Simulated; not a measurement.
The same path of BrFH3NSi (7 atoms, charge 0, multiplicity 1) was run twice with different band settings. Lost on the way: Si2–H7. Made: N1–H7.

Method: UKS PBE-D4/def2-SVP.

Relaxed end points:

```xyz
7
Properties=species:S:1:pos:R:3
N -0.268 1.079 -0.009
Si 0.327 -0.522 0.139
F 0.229 -0.991 1.699
Br -0.853 -2.067 -0.981
H -1.254 1.297 0.153
H 0.138 1.689 -0.721
H 1.744 -0.553 -0.326
```

```xyz
7
Properties=species:S:1:pos:R:3
N 0.274 0.749 -0.171
Si 0.613 -1.325 0.077
F 0.101 -1.132 1.658
Br -1.470 -1.656 -0.994
H -0.618 0.949 0.310
H 0.154 1.000 -1.163
H 1.007 1.348 0.238
```

Common settings: climbing image yes; spring 5.0 eV/Å²; optimiser quadratic models (default); start path through a guess of the saddle point; force threshold 0.03 eV/Å; iteration limit 60; end points relaxed.

| run | movable images |
| --- | --- |
| 1 | 5 |
| 2 | 2 |

Task: What does each run give, and how far can it be trusted?

Result: Run 1: converged after 12 iterations, highest image 2.610 eV above the first end. Neighbouring images differ by up to 1.7 eV, so the band resolves the path poorly. A vibrational analysis at the climbing image gives one clearly imaginary mode, 1336i cm⁻¹: a first-order saddle point.
Run 2: converged after 39 iterations, highest image 2.610 eV above the first end. Neighbouring images differ by up to 2.6 eV, so the band resolves the path poorly. Another band between the same ends (5 images) ends at a top of the same energy, where a vibrational analysis finds 1 clearly imaginary mode. So few images can step over the top or miss a turn of the path.
The orbitals stay closed-shell, which can raise the energy where a bond breaks towards radicals; this wasn't checked here.

Wall times: PBE-D4/def2-SVP relaxation (2 runs, 7 atoms), 19 to 22 s each; PBE-D4/def2-SVP vibrational analysis, 36 s; PBE-D4/def2-SVP path search (2 runs, 7 atoms), 93 s to 1.8 min each. They ran on 2 threads of Intel Xeon Platinum 8488C (Sapphire Rapids). Launch command: `dft run input.yaml --threads 2 --pin off --max-ram 3072MiB --backend cpu --events-out ev --progress --plain --runs-dir out`. The times give a sense of scale, and aren't a controlled comparison. The hosts were shared, and the program was a development build.
